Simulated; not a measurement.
The structure below was handed to an optimiser as a first guess. Si(Me)3Cl (intended: SMILES C[Si](C)(C)Cl), torsions set: C1-Si2-C3-H9 = 180 deg, C1-Si2-C4-H12 = 120 deg.

```xyz
14

C     -0.7403     1.6103    -0.3860
Si     0.1568     0.1236     0.3959
C      1.6324    -0.4149    -0.6822
C     -1.0520    -1.3240     0.6612
Cl     0.8767     0.6987     2.2214
H     -1.1533     1.3546    -1.3567
H     -1.5596     1.9523     0.2400
H     -0.0664     2.4507    -0.5264
H      2.1531    -1.2629    -0.2469
H      1.3078    -0.7045    -1.6773
H      2.3544     0.3888    -0.7939
H     -0.7368    -2.2060     0.1128
H     -2.0538    -1.0697     0.3269
H     -1.1192    -1.5970     1.7110
```
Charge 0, spin multiplicity 1.

Level of theory: B3LYP (VWN5)/def2-TZVP, restricted.

After 17 energy evaluations the energy has fallen by 0.118 eV and the intended bonds are there. The end point (C3v): minimum. The set torsions now read 178, 63°.

Final geometry:
```xyz
14

C     -0.7322     1.5574    -0.5001
Si     0.1194     0.1335     0.3650
C      1.6520    -0.4118    -0.5599
C     -1.0543    -1.2960     0.6487
Cl     0.7355     0.8218     2.2477
H     -1.0770     1.2515    -1.4922
H     -1.5995     1.9008     0.0675
H     -0.0546     2.4045    -0.6247
H      2.1681    -1.2138    -0.0283
H      1.3874    -0.7813    -1.5549
H      2.3531     0.4162    -0.6827
H     -1.4080    -1.6961    -0.3059
H     -1.9257    -0.9810     1.2263
H     -0.5643    -2.1057     1.1932
```

Bonds are judged by distance (1.2 times the sum of covalent radii, 1.32 for bridging hydrogen, 1.5 where pieces are held stiffly; atoms across a flat four-ring of two O, N, S or halogen bridges, and doubly bridged s-block atoms, are not joined).
